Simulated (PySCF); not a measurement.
## Spinor energies of Ac⁵⁴⁺ (actinium, charge +54)

Start: [Ar] 3d10 4s2 4p5; 4p1/2 filled at m_j = -1/2, +1/2; 4p3/2 filled at m_j = -1/2, +1/2, +3/2. Calculated with PySCF 2.14 in an even-tempered Gaussian basis (16 s from 8.6 bohr⁻², ratio 2.8; 14 p from 11 bohr⁻², ratio 2.8; 8 d from 20 bohr⁻², ratio 2.8; 4 f from 50 bohr⁻², ratio 3): generalised Hartree-Fock with the X2C-1e Hamiltonian and a Gaussian nucleus; one run each with spin-orbit coupling (SO) switched off, then screened by Boettger's factors.

| spinor shell | electrons | ε, spin-free (eV) | ε, screened SO (eV) | weight of nominal j (screened SO) | rms radius, screened SO (bohr) |
| --- | --- | --- | --- | --- | --- |
| 1s1/2 | 2 | -110419.9 | -110352.5 | 1.000 | 0.0161 |
| 2s1/2 | 2 | -22988.4 | -22965.4 | 1.000 | 0.0649 |
| 2p1/2 | 2 | -19828.3 | -22214.9 | 1.000 | 0.0545 |
| 2p3/2 | 4 | -19828.3 | -18953.3 | 1.000 | 0.0637 |
| 3s1/2 | 2 | -7918.3 | -7909.3 | 1.000 | 0.164 |
| 3p1/2 | 2 | -7011.7 | -7580.3 | 1.000 | 0.155 |
| 3d3/2 | 4 | -6193.5 | -6286.4 | 1.000 | 0.149 |
| 3d5/2 | 6 | -6193.5 | -6123.6 | 1.000 | 0.154 |
| 4s1/2 | 2 | -3724.8 | -3721.7 | 1.000 | 0.343 |
| 4p1/2 | 2 | -3398.3 | -3582.5 | 1.000 | 0.334 |
| 4p3/2 | 3 | -3398.3 | -3327.3 | 1.000 | 0.357 |

Question: Where does 3p3/2 lie, and what is the 3p spin-orbit splitting (screened SO)?

Answer: At -6794.8 eV, 785.56 eV above 3p1/2.

| quantity | spin-free | screened SO |
| --- | --- | --- |
| E (hartree) | -23432.80321 | -23502.55038 |
| M_J | 3/2 | 3/2 |
| ⟨J²⟩ | 3.750 | 3.750 |
| ⟨L²⟩ | 2.000 | 2.160 |
| ⟨S²⟩ | 0.750 | 0.910 |

Each row is a mean over spinors that exchange with the open shell spreads, by up to 16.072 eV (4s1/2).

Breit and QED terms are absent; they matter most for the inner s and p1/2 levels.

Densities and radii are taken from the X2C orbitals without a picture-change correction, which distorts them close to the nucleus.

Without spin-orbit coupling the j labels of p, d and f shells carry no meaning; the spin-free column gives the mean over the occupied spinors of each nl shell.

Two timed runs behind this took 7.7 s of wall time each, on one thread of Arm Neoverse V1. The hosts were shared, so the times are rough. Work shared with other runs, such as the integrals, isn't counted.
